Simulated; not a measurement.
Gas-phase electronic energies from the program, PBE0-D4/def2-TZVP geometries. CBS: MP2 limit from def2 TZ/QZ plus the TZ coupled-cluster correction, frozen cores. This one scheme is used for every species. DFT in def2-TZVPP. B3LYP here is the variant with VWN-RPA as its local correlation; programs differ in this. Each species was taken in one conformer, which may not be the lowest.

Consider the ligand exchange at the Si–N bond: `CB[SiH2]N` + `BS` → `BS[SiH2]BC` + NH₃.

(1) Is it downhill or uphill in electronic energy at CCSD(T)/CBS, and by how much? (An estimate is asked.)

(2) What do these levels give: r2SCAN-D4, ωB97X-V, ωB97M-V, r2SCAN, PBE0, B3LYP, MP2/def2-TZVPP, CCSD/def2-TZVPP, MP2/def2-QZVPP, SCS-MP2/def2-QZVPP, HF/CBS(def2), CCSD/CBS(def2)? (Estimate.)

Largest T1 diagnostic among the species: 0.015.

Answers

(1) The calculation gave: Downhill: ΔE = -17.0 kJ/mol.

(2) The program gave: r2SCAN-D4 -17.1, ωB97X-V -11.0, ωB97M-V -12.1, r2SCAN -15.4, PBE0 -15.3, B3LYP -4.7, MP2/def2-TZVPP -18.5, CCSD/def2-TZVPP -9.6, MP2/def2-QZVPP -20.1, SCS-MP2/def2-QZVPP -13.9, HF/CBS(def2) 4.3, CCSD/CBS(def2) -12.6 kJ/mol.

In def2-TZVPP, CCSD(T) changes the Hartree–Fock value by −17.6 kJ/mol (the triples alone add −4.4 kJ/mol) and MP2 changes it by −22.2 kJ/mol. The D4 term adds −9.2 kJ/mol with B3LYP and −5.3 kJ/mol with PBE0; it sums over pairs of atoms, weighted by their polarisabilities, and B3LYP, whose exchange is more repulsive, gets the larger term.

Wall times of runs on species here (4 to 13 atoms): B97M-V/def2-TZVPP single point (3 runs), 1.2 to 14 s each on 2 threads; CCSD(T)/def2-TZVPP single point (4 runs), 1.5 s to 9.4 min each on 2 to 4 threads. They ran on various AMD EPYC and Arm Neoverse processors. The hosts were shared, so the times are rough. The program was a development build.
